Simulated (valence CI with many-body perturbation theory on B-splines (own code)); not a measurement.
E1 line list for Ts¹⁰⁴⁺

Level of theory: configuration interaction combined with many-body perturbation theory (CI+MBPT): three valence electrons over a frozen Dirac-Fock core [Ne], radial functions for each j: 11 s, 11 p, 9 d, 7 f, 5 g, 2 h, 1 i, with the one-electron correlation potential Σ1, the two-electron term Σ2, the three-electron term Σ3, Breit, model QED; selected CI, second order for the rest (own B-spline code, finite nucleus).

The last digits are not significant, and no measured levels were compared; by estimate large intervals hold to a few tenths of a per cent, small ones and those within an open d or f shell to about a per cent. The start configuration was taken from a lighter ion of the sequence.

Lines 1 to 50 of 264 in falling wavelength, among levels below 9956.8 eV, chosen from the strongest by gf and those to the six lowest levels. Wavelengths and rates use the calculated energies. Electric multipoles are in the length gauge, E1 and E2 with the static RPA response of the core. Weak lines are less certain than strong ones. Lines between different terms over intervals too small for the method are left out, as are lines whose strength nearly cancels. The highest levels of a list are the least certain.

Levels are named by their leading jj configuration (3d3/2^4 stands for four electrons in 3d with j = 3/2), which in mixed levels can hold well under half, so a name can repeat and another be missing. Letters in brackets count levels of one name in rising energy.

```csv
λ vac (Å),Upper,Lower,A (s⁻¹),S (a.u.)
47.03,(3s 3p1/2 3p3/2) J=3/2 [a],(3s^2 3p3/2) J=3/2,3.33e+09,6.83e-04
46.71,(3p1/2 3d3/2 3d5/2) J=9/2,(3s 3d3/2 3d5/2) J=7/2 [b],1.88e+10,9.45e-03
41.74,(3s 3p1/2 3p3/2) J=5/2,(3s^2 3p3/2) J=3/2,3.27e+10,7.03e-03
41.55,(3s 3p1/2 3d5/2) J=7/2,(3s^2 3d5/2) J=5/2,4.30e+10,1.22e-02
40.66,(3s 3p1/2 3d3/2) J=3/2 [a],(3s 3p1/2 3p3/2) J=3/2 [b],3.14e+08,4.17e-05
39.49,(3p1/2 3p3/2 3d3/2) J=7/2,(3s 3p3/2 3d3/2) J=7/2,3.30e+10,8.02e-03
38.89,(3p1/2 3p3/2 3d5/2) J=5/2 [a],(3s 3p3/2 3d5/2) J=3/2 [a],4.32e+10,7.53e-03
37.96,(3s 3p1/2^2) J=1/2,(3s^2 3p1/2) J=1/2,8.79e+10,4.74e-03
37.81,(3s 3p1/2 3p3/2) J=3/2 [b],(3s^2 3p3/2) J=3/2,5.64e+10,6.01e-03
36.91,(3s 3p1/2 3d3/2) J=3/2 [a],(3s 3p1/2 3p3/2) J=5/2,1.16e+10,1.15e-03
36.90,(3p1/2^2 3p3/2) J=3/2,(3s 3p1/2 3p3/2) J=3/2 [b],8.18e+10,8.11e-03
36.64,(3p1/2^2 3d5/2) J=5/2,(3s 3p1/2 3d5/2) J=3/2,6.19e+10,9.01e-03
36.54,(3p1/2 3p3/2 3d5/2) J=3/2 [a],(3s 3p3/2 3d5/2) J=5/2 [a],8.19e+10,7.89e-03
36.28,(3p1/2 3p3/2^2) J=5/2,(3s 3p3/2^2) J=5/2,5.60e+10,7.91e-03
36.22,(3p1/2^2 3d5/2) J=5/2,(3s 3p1/2 3d5/2) J=5/2 [b],6.78e+10,9.54e-03
35.95,(3s 3p1/2 3d3/2) J=5/2,(3s 3p1/2 3p3/2) J=3/2 [b],2.18e+10,3.00e-03
35.57,(3p1/2 3p3/2 3d5/2) J=7/2 [b],(3s 3p3/2 3d5/2) J=7/2 [a],4.63e+10,8.23e-03
35.49,(3p1/2 3p3/2 3d3/2) J=5/2 [a],(3p1/2 3p3/2^2) J=5/2,6.18e+10,8.18e-03
35.26,(3s 3p1/2 3p3/2) J=1/2,(3s^2 3p3/2) J=3/2,6.17e+10,2.67e-03
34.92,(3p1/2 3p3/2 3d5/2) J=5/2 [b],(3s 3p3/2 3d5/2) J=7/2 [a],7.23e+10,9.12e-03
34.77,(3p1/2 3p3/2^2) J=3/2,(3s 3p3/2^2) J=5/2,1.08e+11,8.97e-03
34.56,(3p1/2 3p3/2 3d5/2) J=7/2 [a],(3s 3p3/2 3d5/2) J=9/2,9.59e+10,1.56e-02
34.39,(3p1/2^2 3d3/2) J=3/2,(3s 3p1/2 3d3/2) J=5/2,1.44e+11,1.16e-02
34.21,(3p1/2 3p3/2 3d3/2) J=5/2 [b],(3s 3p3/2 3d3/2) J=7/2,1.06e+11,1.26e-02
34.16,(3p1/2^2 3d5/2) J=5/2,(3s 3p1/2 3d5/2) J=7/2,1.32e+11,1.56e-02
33.94,(3p1/2 3p3/2 3d5/2) J=9/2,(3s 3p3/2 3d5/2) J=9/2,6.71e+10,1.30e-02
33.79,(3p1/2^2 3p3/2) J=3/2,(3s 3p1/2 3p3/2) J=5/2,1.26e+11,9.61e-03
33.58,(3s 3p1/2 3d3/2) J=3/2 [a],(3s 3p1/2 3p3/2) J=3/2 [a],2.84e+10,2.12e-03
33.56,(3p1/2^2 3d3/2) J=3/2,(3p1/2^2 3p3/2) J=3/2,1.04e+11,7.78e-03
32.99,(3s 3p1/2 3d3/2) J=5/2,(3s 3p1/2 3p3/2) J=5/2,2.34e+10,2.49e-03
31.58,(3p1/2 3d3/2 3d5/2) J=9/2,(3p1/2 3p3/2 3d5/2) J=9/2,5.84e+10,9.08e-03
30.97,(3p1/2^2 3p3/2) J=3/2,(3s 3p1/2 3p3/2) J=3/2 [a],1.43e+10,8.37e-04
30.75,(3s 3p1/2 3d3/2) J=1/2,(3s 3p1/2 3p3/2) J=3/2 [b],1.48e+09,4.25e-05
29.10,(3s 3p1/2 3d3/2) J=3/2 [b],(3s 3p1/2 3p3/2) J=3/2 [b],2.54e+09,1.23e-04
28.93,(3s^2 3d3/2) J=3/2,(3s^2 3p3/2) J=3/2,9.76e+08,4.67e-05
27.13,(3s 3p1/2 3d3/2) J=3/2 [b],(3s 3p1/2 3p3/2) J=5/2,1.71e+10,6.75e-04
26.52,(3s 3p1/2 3d3/2) J=1/2,(3s 3p1/2 3p3/2) J=3/2 [a],1.24e+10,2.28e-04
25.28,(3s 3p1/2 3d3/2) J=3/2 [b],(3s 3p1/2 3p3/2) J=3/2 [a],2.40e+09,7.64e-05
12.85,(3s 3p1/2 3d5/2) J=5/2 [b],(3s^2 3d3/2) J=3/2,5.36e+11,3.37e-03
12.63,(3p1/2^2 3d5/2) J=5/2,(3s 3p1/2 3d3/2) J=3/2 [b],5.02e+11,2.99e-03
12.62,(3p1/2 3p3/2 3d5/2) J=9/2,(3s 3p3/2 3d3/2) J=7/2,3.52e+11,3.49e-03
12.30,(3s 3p3/2 3d5/2) J=3/2 [a],(3s 3p3/2^2) J=3/2,1.61e+12,5.92e-03
12.21,(3s 3p1/2 3d5/2) J=5/2 [a],(3s 3p1/2 3p3/2) J=3/2 [b],2.91e+09,1.57e-05
12.00,(3p1/2^2 3d3/2) J=3/2,(3s^2 3p3/2) J=3/2,2.08e+08,7.10e-07
11.97,(3s 3d3/2 3d5/2) J=3/2 [b],(3s 3p3/2 3d3/2) J=1/2 [b],1.54e+12,5.21e-03
11.96,(3s 3d3/2 3d5/2) J=5/2 [b],(3s 3p3/2 3d3/2) J=5/2 [b],1.32e+12,6.68e-03
11.95,(3s 3d3/2 3d5/2) J=7/2 [b],(3s 3p3/2 3d3/2) J=5/2 [b],3.66e+12,2.47e-02
11.95,(3p1/2 3d3/2 3d5/2) J=7/2,(3p1/2 3p3/2 3d3/2) J=7/2,8.51e+11,5.73e-03
11.86,(3s 3p1/2 3d5/2) J=3/2,(3s 3p1/2 3p3/2) J=1/2,3.19e+12,1.05e-02
11.85,(3s 3p1/2 3d5/2) J=5/2 [a],(3s 3p1/2 3p3/2) J=5/2,1.21e+11,5.97e-04
```

Run time: the calculation behind this took 1.8 min on one thread of Intel Xeon at 2.8 GHz (Skylake/Cascade Lake). The host was shared with other jobs.
